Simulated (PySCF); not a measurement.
2-isopropyliminopropane, C6H13N.
Geometry (PBE0-D3(BJ)/def2-SVP, Å), atoms numbered from 1 in this order:
```
atom  x, y, z in Å
C1     2.2925    1.1111    0.6927
C2     1.2131    0.1961    0.1917
C3     1.6816   -1.0762   -0.4841
N4     0.0020    0.5418    0.3636
C5    -1.0947   -0.2812   -0.0952
C6    -1.7543    0.4132   -1.2820
C7    -2.0724   -0.4655    1.0589
H8     2.9440    1.4353   -0.1362
H9     1.8440    1.9907    1.1707
H10    2.9395    0.5884    1.4173
H11    1.3591   -1.9667    0.0787
H12    1.2684   -1.1672   -1.5004
H13    2.7769   -1.1056   -0.5590
H14   -0.7659   -1.2863   -0.4271
H15   -2.6291   -0.1546   -1.6346
H16   -1.0488    0.5165   -2.1207
H17   -2.0829    1.4233   -0.9925
H18   -2.4369    0.5138    1.4051
H19   -1.5828   -0.9619    1.9103
H20   -2.9350   -1.0770    0.7520
```

Linear response at CAM-B3LYP/def2-SVPD (PySCF, frozen core in the response, non-relativistic).

Static isotropic polarisability: 84.22 au (12.48 Å³), principal values 72.6, 77.5, 102.6 au.

What is the polarisability at 1064 nm and at the sodium D line?

84.88 au at 1064 nm (+0.8 %), 86.44 au at 589.3 nm (+2.6 %). The rise at 589.3 nm is 3.36 times that at 1064 nm; a pure ω² law gives 3.26. The lowest singlet lies at 240 nm, shorter than both wavelengths.

What is the isotropic C6 coefficient between two such molecules, C6 = (3/π)∫α(iω)² dω?

3015 au (Eh·bohr⁶) by a ten-point quadrature over imaginary frequencies, which is 1800 eV·Å⁶ or 174 J·nm⁶/mol.

Which effective excitation energy ω̄ makes London's formula C6 = (3/4)α²ω̄ exact here?

ω̄ = 4·C6/(3α²) = 0.567 Eh = 15.4 eV. A one-pole form α(ω) = α/(1 − ω²/ω̄²) fitted to the 1064 nm value gives 13.2 eV.

What molar refraction at the D line follows from R = (4π/3)·N_A·α′, with α′ the polarisability volume?

α′ = 12.81 Å³ gives R = 32.31 cm³/mol, for isolated, non-vibrating species.

How many electrons N does the Slater–Kirkwood formula C6 = (3/4)·√N·α^(3/2) need to give this C6?

N = (4·C6/3)²/α³ = 27.1; the species has 56 electrons in all.

What three-body coefficient follows from the one-pole estimate C9 = (3/4)·α·C6?

190000 au. This is an estimate from the two numbers above, not a computed integral.

One conformer stands for the species.

Cost: the TDDFT CAM-B3LYP/def2-SVPD run behind this (20 atoms in its input) took 62 s on one thread of Arm Neoverse V1, with a peak memory of 1.2 GiB. The host was shared, so the time is rough.
